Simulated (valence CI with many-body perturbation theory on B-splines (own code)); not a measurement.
**E1 transitions of Rg XLIX**

Method: valence CI with perturbative core correlation (CI+MBPT): three valence electrons over a frozen Dirac-Fock core [Kr] 4d10 4f14, radial functions for each j: 11 s, 11 p, 9 d, 7 f, 5 g, 2 h, 1 i, with the one-electron correlation potential Σ1 (screened to all orders), the two-electron term Σ2, the three-electron term Σ3, Breit, model QED; selected single and double excitations, second order for the rest (own B-spline code, finite nucleus).

No measured spectrum was set against this ion. As an estimate, large intervals hold to a few tenths of a per cent, small ones and those within an open d or f shell to about a per cent. The list stops below the first excitations out of the core. The start configuration was taken from a lighter ion of the sequence.

Lines 1 to 9 of 9 in falling wavelength, among levels below 27.833 Ry, chosen from the strongest by gf and those to the six lowest levels. Wavelengths and rates use the calculated energies. Electric multipoles are in the length gauge, E1 and E2 with the static RPA response of the core. Weak lines are less certain than strong ones. Lines between different terms over intervals too small for the method are left out, as are lines whose strength nearly cancels. The highest levels of a list are the least certain.

Levels are named by their leading jj configuration (3d3/2^4 stands for four electrons in 3d with j = 3/2), which in mixed levels can hold well under half, so a name can repeat and another be missing. Letters in brackets count levels of one name in rising energy.

```
λ vac (nm)                       Upper               Lower   A (s⁻¹)  log gf  Branch %
     12.59  (5s 5p1/2 5p3/2) J=3/2 [a]  (5s^2 5p3/2) J=3/2  5.06e+09   -1.32       8.8
     11.67      (5s 5p1/2 5p3/2) J=5/2  (5s^2 5p3/2) J=3/2  2.90e+10   -0.45      99.9
     11.19          (5s 5p1/2^2) J=1/2  (5s^2 5p1/2) J=1/2  6.62e+10   -0.60     100.0
     10.75  (5s 5p1/2 5p3/2) J=3/2 [b]  (5s^2 5p3/2) J=3/2  4.09e+10   -0.55       1.4
     10.69      (5s 5p1/2 5p3/2) J=1/2  (5s^2 5p3/2) J=3/2  4.63e+10   -0.80       1.1
     8.413          (5s^2 5p3/2) J=3/2  (5s 5p1/2^2) J=1/2  2.22e+08   -3.03      66.6
     3.476  (5s 5p1/2 5p3/2) J=3/2 [a]  (5s^2 5p1/2) J=1/2  5.22e+10   -1.42      91.0
     3.319  (5s 5p1/2 5p3/2) J=3/2 [b]  (5s^2 5p1/2) J=1/2  2.88e+12    0.28      98.6
     3.314      (5s 5p1/2 5p3/2) J=1/2  (5s^2 5p1/2) J=1/2  4.23e+12    0.14      98.9
```

Problem. How does gf follow from A for the line at 3.314 nm?

Solution. gf = 1.4992 × (2J+1)_upper × A / σ², with σ = 3017841 cm⁻¹ and 2J+1 = 2: gf = 1.39.

The run behind this took 78 s of wall time on one thread of Arm Neoverse V2. The host was shared, so the time is rough.
